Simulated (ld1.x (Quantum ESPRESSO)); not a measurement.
The numbers below are computed, except where a source is named.
**Pseudopotentials across the periodic table**

Generated with ld1.x 7.5 (TM, RRKJ, ultrasoft, PAW), atompaw 4.2 or ONCVPSP 4.0.1. The cutoff is in Ry: for ld1.x and atompaw files where the sum of valence levels is converged to 10 mRy in a Bessel basis, for ONCV files where the hardest occupied wave has 1 mHa per electron of residual kinetic energy. The error is the largest all-electron minus pseudo excitation energy over each file’s own test configurations (ionisations up to +4, promotions, holes and added fractions of an electron), all of which were solved. The labels leave out finer settings (local radius, basis sizes, second energies), which also bear on the numbers. Spin-polarised tests are not counted. The rows are a selection from randomly drawn settings: files with unsolved tests, undetermined cutoffs or missed reference levels are left out.

A true bound ghost makes a file unfit for plane-wave use even where its test errors are small: the radial tests pick states by their node count and pass the ghost by.

```tsv
element	potential	cutoff (Ry)	largest error (meV)	bound ghosts
B	RRKJ, revPBE, scalar-relativistic, rc 1.55/3.15 (sp), local p, core correction yes, reference 2s1 2p2	18	+520	none
Br	TM, BLYP, scalar-relativistic, rc 1.25/1.25/1.35 (spd), local smoothed, core correction no, reference 4s1.75 4p5.25	80	+116	s
Zr	TM, PW91, scalar-relativistic, rc 2.55/3.55/2.25 (spd), local d, core correction yes, reference 4d2 5s1.5 5p0	25	-118	s, p
Pt	PAW, PBE, scalar-relativistic, rc 2.70/3.75/2.15 (spd), local smoothed, core correction yes, reference 5d9 6s1 6p0	25	-672	none
Po	TM, PBEsol, scalar-relativistic, rc 1.75/2.45/1.80 (spd), local s, core correction yes, reference 5d10 6s2 6p4	60	-211	none
```

(1) Fill in the row for Pm: TM semilocal, PBEsol, scalar-relativistic, rc 3.85/1.90/3.35/1.26 (spdf), local p, core correction yes, reference 4f5 5p6 5d0 6s2 6p0.

(2) Fill in the row for Cl: ultrasoft, revPBE, non-relativistic, rc 1.10/1.40 (sp), local smoothed, core correction no, reference 3s2 3p5.

Results:

(1) cutoff 230 Ry, largest error -617 meV, bound ghosts: none.

(2) cutoff 30 Ry, largest error -15 meV, bound ghosts: s.

Run times: 7 timed runs behind this took 1 to 7.7 s of wall time each (median 2.6 s), on one thread (processor not recorded).
